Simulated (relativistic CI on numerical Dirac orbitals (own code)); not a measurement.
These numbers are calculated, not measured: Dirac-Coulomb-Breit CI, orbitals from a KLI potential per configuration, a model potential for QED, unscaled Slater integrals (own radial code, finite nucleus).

The strongest absorption lines from the ground level of an ion, among the configurations computed and to levels below about 1250 eV (vacuum wavelength in Å, gf): 20.242 (0.2), 28.467 (1.3), 36.759 (3.5), 63.243 (3.2), 85.082 (0.048).

(1) Which ion is it?
A. Fm XXXIII
B. Lr XXXVI
C. Sg XXXVII
D. Sg XXXIX

Results:

(1) D. Sg XXXIX has 68 electrons and the ground level 5s²5p⁶ ¹S0; the strongest line goes to 5s²5p⁵5d ¹P°1. The pattern of lines fixes the number of electrons, and along that sequence the line energies rise steadily with the charge (about as its square where n changes within one kind of shell, about linearly where n is kept but much faster in heavy ions where fine structure, which grows about as Z⁴, sets the gap, and irregularly where shells cross), which fixes Z. Configurations outside the model, such as inner-shell arrays, can give stronger lines. At this charge energies of transitions that change n are usually good to better than 1 %, and those within a shell (Δn = 0) to a few per cent.

LS names give the leading component of a level, which can be under half, so a name can repeat, a term be missing and a line seem to break the LS rules.

Cost: the run behind this took 1 s on one thread of Intel Xeon 6975P-C (Granite Rapids). The host was shared with other jobs.
